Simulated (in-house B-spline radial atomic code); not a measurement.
Inner-shell binding energies (edges) and X-ray emission energies of free atoms and ions, as differences of relaxed hole-state energies with first-order Breit, QED and recoil terms, without correlation or multiplet splittings, in NIST's listed ground configurations. For neutral atoms such line energies lie within some 1 to 5 eV of tabulated X-ray lines (up to 20 eV for the heaviest). Removing outer electrons raises all edges nearly alike, so lines move far less than edges. K = 1s, L2 = 2p1/2, L3 = 2p3/2, M4 = 3d3/2, M5 = 3d5/2. A dash marks a subshell that is part filled or wasn't run, or a line left out. Computed with a B-spline radial code for spherical atoms: Dirac-Hartree-Fock, average of the configuration, finite nuclei.

| ion | configuration | K-L3 (eV) | L3-M5 (eV) | L2-M4 (eV) |
| --- | --- | --- | --- | --- |
| No | [Rn] 5f14 7s2 | 127350 | 17105.5 | 23225.7 |
| No+ | [Rn] 5f14 7s1 | - | 17105.5 | 23225.8 |
| No2+ | [Rn] 5f14 | 127350 | 17105.6 | 23225.8 |
| No3+ | [Rn] 5f13 | 127349 | 17105.3 | 23225.4 |

Run times: 23 timed runs behind this took 1.7 to 2.9 s of wall time each (median 2.1 s), on one thread (processor not recorded).
